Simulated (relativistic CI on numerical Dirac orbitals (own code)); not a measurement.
# Electric-dipole transitions in No96+

Method of calculation: Dirac-Coulomb-Breit CI, KLI orbitals optimised for each configuration, model QED, unscaled Slater integrals (own radial code, finite nucleus).

Configuration list (outside the closed core 1s2): 2s2.2p2, 2s.2p3, 2p4, 2s2.2p.3s, 2s2.2p.3p, 2s2.2p.3d, 2p3.3s, 2p3.3p, 2p3.3d, 2s.2p2.3s, 2s.2p2.3p, 2s.2p2.3d, 2s2.2p.4s, 2s2.2p.4p, 2s2.2p.4d, 2s2.2p.4f, 2s2.3s2, 2s2.3s.3p, 2s2.3s.3d, 2s2.2p.5s, 2s2.3p2, 2s2.2p.5p, 2s2.2p.5d, 2s2.2p.5f, 2s2.2p.5g, 2s2.3p.3d, 2s.2p2.4s, 2s.2p.3s2, 2s2.3d2, 2s.2p2.4p, 2s.2p2.4d, 2s.2p2.4f, 2s.2p.3s.3p, 2s.2p.3s.3d, 2s.2p.3p2, 2s.2p.3p.3d. Levels of other configurations are missing.

```
λ vac (Å)                 Lower                  Upper   A (s⁻¹)  E lower (Ry)  E upper (Ry)
   0.4825      2s2.2p2 3P_1 [2]   2s2.2p.3d 3D°_2 [87]  3.30e+15        495.70       2384.37
   0.4825      2s2.2p2 1D_2 [3]   2s2.2p.3d 3F°_3 [88]  6.93e+15        496.69       2385.19
   0.4826     2s.2p3 1D°_2 [12]   2s.2p2.3d 3F_3 [335]  6.97e+15       1043.22       2931.60
   0.4827      2s.2p3 3D°_3 [9]   2s.2p2.4d 3F_4 [310]  4.75e+15       1031.37       2919.33
   0.4844      2s.2p3 3P°_2 [4]   2s.2p2.3d 3P_1 [116]  7.58e+15        534.65       2415.74
   0.4847      2s2.2p2 3P_0 [1]   2s2.2p.3d 3D°_1 [31]  8.36e+15          0.00       1880.23
   0.4847      2s.2p3 3P°_2 [4]   2s.2p2.3d 3D_2 [115]  7.02e+15        534.65       2414.58
   0.4848      2s.2p3 1P°_1 [5]   2s.2p2.3d 3F_2 [131]  8.71e+15        545.10       2424.62
   0.4849      2s.2p3 3P°_2 [4]   2s.2p2.3d 3D_3 [112]  8.94e+15        534.65       2414.07
   0.4852         2p4 3P_2 [14]     2p3.3d 3D°_2 [361]  7.73e+15       1084.40       2962.34
   0.4854         2p4 3P_2 [14]     2p3.3d 3F°_3 [360]  7.22e+15       1084.40       2961.90
   0.5179      2s2.2p2 1D_2 [3]   2s.2p2.3p 3D°_3 [53]  2.30e+15        496.69       2256.21
   0.6393     2s.2p3 3P°_2 [16]   2s.2p2.3d 3D_3 [365]  5.02e+15       1538.25       2963.71
   0.6400      2s.2p3 3D°_3 [9]   2s.2p2.3d 3F_4 [146]  1.96e+15       1031.37       2455.20
   0.6414      2s2.2p2 3P_2 [6]  2s2.2p.3d 3D°_3 [123]  8.84e+15        998.27       2419.03
   0.6420      2s2.2p2 3P_2 [6]  2s2.2p.3d 1D°_2 [122]  3.30e+15        998.27       2417.79
   0.6426     2s.2p3 1P°_1 [17]   2s.2p2.3d 3P_2 [368]  9.41e+15       1548.66       2966.69
   0.6432      2s2.2p2 3P_1 [2]   2s2.2p.3d 3P°_2 [35]  4.89e+15        495.70       1912.41
   0.6435      2s.2p3 5S°_2 [8]   2s.2p2.3d 3F_3 [136]  7.47e+15       1028.20       2444.37
   0.6436     2s.2p3 3P°_2 [16]   2s.2p2.3d 3P_2 [350]  7.01e+15       1538.25       2954.23
   0.6436      2s.2p3 5S°_2 [8]   2s.2p2.3d 3P_2 [134]  3.88e+15       1028.20       2444.10
   0.6436      2s.2p3 3D°_3 [9]   2s.2p2.3d 3F_4 [139]  7.35e+15       1031.37       2447.18
   0.6438      2s.2p3 3D°_3 [9]   2s.2p2.3d 3D_3 [138]  4.33e+15       1031.37       2446.93
   0.6438      2s2.2p2 1D_2 [3]   2s2.2p.3d 3F°_3 [34]  5.80e+15        496.69       1912.21
   0.6440     2s.2p3 3P°_2 [16]   2s.2p2.3d 3D_3 [349]  4.83e+15       1538.25       2953.34
   0.6440      2s2.2p2 1S_0 [7]  2s2.2p.3d 1P°_1 [126]  5.55e+15       1005.88       2420.91
   0.6444     2s.2p3 3S°_1 [11]   2s.2p2.3d 3P_2 [150]  6.41e+15       1043.15       2457.35
   0.6446      2s.2p3 3P°_2 [4]    2s.2p2.3d 3D_3 [38]  5.80e+15        534.65       1948.35
   0.6447     2s.2p3 1D°_2 [12]   2s.2p2.3d 1F_3 [148]  8.05e+15       1043.22       2456.79
   0.6462         2p4 3P_2 [14]     2p3.3d 3D°_3 [159]  9.36e+15       1084.40       2494.57
   0.6486      2s.2p3 1P°_1 [5]    2s.2p2.3d 3D_2 [39]  5.20e+15        545.10       1950.05
   1.6646      2s2.2p2 3P_1 [2]      2s.2p3 3S°_1 [11]  5.42e+14        495.70       1043.15
   1.6674      2s2.2p2 1D_2 [3]      2s.2p3 1D°_2 [12]  5.52e+14        496.69       1043.22
   1.8283  2s2.2p.3d 3F°_2 [30]    2s2.2p.4f 3G_3 [81]  1.16e+15       1878.12       2376.55
   1.8313   2s.2p2.3d 3D_1 [36]  2s.2p2.4f 3F°_2 [110]  1.09e+15       1915.29       2412.91
   1.8328   2s.2p2.3d 3D_2 [37]  2s.2p2.4f 3F°_3 [109]  1.18e+15       1915.55       2412.75
   1.8357  2s2.2p.3d 3D°_1 [31]    2s2.2p.4f 3F_2 [82]  1.04e+15       1880.23       2376.63
   1.9353   2s.2p2.3d 3D_3 [38]  2s.2p2.4f 3F°_4 [124]  1.20e+15       1948.35       2419.21
   1.9354  2s2.2p.3d 3F°_3 [34]    2s2.2p.4f 3G_4 [85]  1.19e+15       1912.21       2383.05
   1.9361  2s2.2p.3d 3P°_2 [35]    2s2.2p.4f 3D_3 [86]  1.05e+15       1912.41       2383.09
   1.9415   2s.2p2.3d 3D_2 [39]  2s.2p2.4f 3F°_3 [125]  1.11e+15       1950.05       2419.41
   4.1570   2s2.2p.4f 3G_3 [81]  2s2.2p.5g 3H°_4 [175]  3.72e+14       2376.55       2595.76
   4.1583   2s2.2p.4f 3F_2 [82]  2s2.2p.5g 3G°_3 [176]  3.53e+14       2376.63       2595.78
   4.2455   2s2.2p.4f 3G_4 [85]  2s2.2p.5g 3H°_5 [177]  3.75e+14       2383.05       2597.70
   4.2459   2s2.2p.4f 3D_3 [86]  2s2.2p.5g 3F°_4 [178]  3.65e+14       2383.09       2597.71
```

Terms are leading LS components. Brackets give the number of a level in order of energy, since labels repeat. The list gives strong lines, with weight on those to low levels, without lines whose two gauges differ by over a factor of 2.5, among the lowest 370 of 791 levels, so that lines to higher ones, which can be the strongest, are missing. Levels whose partners in the same complex of configurations lie outside the list can be far off, and so can their lines. Rates are taken at the computed energies, electric ones in the length gauge.

At this charge energies of transitions that change n are usually good to better than 1 %, and those within a shell (Δn = 0) to a few per cent.

LS names give the leading component of a level, which can be under half, so a name can repeat, a term be missing and a line seem to break the LS rules.

The calculation behind this took 5 s (wall time) on one thread (processor not recorded).
